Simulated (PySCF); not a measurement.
Geometry (Å), X unknown:
```csv
atom,x,y,z
X1,0.00,0.00,0.00
C2,0.00,-0.02,2.24
H3,-1.03,0.07,2.65
H4,0.59,0.81,2.66
H5,0.43,-0.96,2.65
C6,2.11,0.01,-0.75
H7,2.15,-0.09,-1.85
H8,2.70,-0.82,-0.32
H9,2.63,0.95,-0.48
C10,-1.06,1.84,-0.72
H11,-0.97,1.95,-1.82
H12,-0.64,2.75,-0.25
H13,-2.14,1.80,-0.48
C14,-1.06,-1.83,-0.76
H15,-2.06,-1.92,-0.32
H16,-0.50,-2.75,-0.53
H17,-1.19,-1.79,-1.86
```

Total charge -1, multiplicity 1, PBE0-D3(BJ)/def2-SVP geometry.

GIAO shieldings of the other atoms, PBE0, x2c-TZVPall-2c with free s on X and pcSseg-1 elsewhere, two-component X2C with screened spin–orbit coupling, gas phase (PySCF).

| atoms | spin-free (ppm) | with spin–orbit (ppm) |
| --- | --- | --- |
| C2/C6/C10/C14 | 199.9 | 199.7 |
| H3/H4/H5/H7/H8/H9/H11/H12/H13/H15/H16/H17 | 32.46 | 32.40 |

The difference holds spin–orbit coupling.

Task: What is X, and roughly what is its own shielding with spin–orbit coupling?

Result: X is indium (In); σ = 3598 ppm at X1. The compound is [InMe4]- (SMILES [CH3][In-]([CH3])([CH3])[CH3]).

Time and hardware: of two timed runs behind this (inputs of 17 atoms), the shorter needed 58 s of wall time and the longer 2.8 min, on one thread of Arm Neoverse V1. The hosts were shared, so the times are rough.
